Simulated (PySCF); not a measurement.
## Ionisation energy along the 1-electron series

Calculated with PySCF 2.14 and a two-component X2C-1e Hamiltonian (Gaussian nucleus, no Breit or QED terms), each ion in its own even-tempered basis scaled to its charge; GMP2 freezes nothing and drops the highest virtual spinors. Values in eV. NIST values: (m) measured, (s) semi-empirical, (t) theoretical.

```tsv
ion	configuration	GHF (screened spin-orbit)	NIST
Po⁸³⁺	1s1	107176.0	106983.4 ± 0.5 (t)
At⁸⁴⁺	1s1	110088.2	109887.2 ± 1.5 (t)
Rn⁸⁵⁺	1s1	113053.4	112842.2 ± 0.7 (t)
Fr⁸⁶⁺	1s1	116077.4	115857.5 ± 0.7 (t)
Ra⁸⁷⁺	1s1	119158.7	118929.5 ± 1.1 (t)
Ac⁸⁸⁺	1s1	122299.6	122063.1 ± 2.2 (t)
Pa⁹⁰⁺	1s1	128763.4	128507 ± 3 (t)
U⁹¹⁺	1s1	132087.6	131816.2 ± 0.5 (t)
Np⁹²⁺	1s1	135479.3	135202 ± 4 (t)
Pu⁹³⁺	1s1	138934.3	138640.2 ± 2.5 (t)
```

**Question.** Fill in the row of Th⁸⁹⁺.

**Answer.** configuration: 1s1; GHF (screened spin-orbit): 125499.7; NIST: 125250.3 ± 0.7 (t).
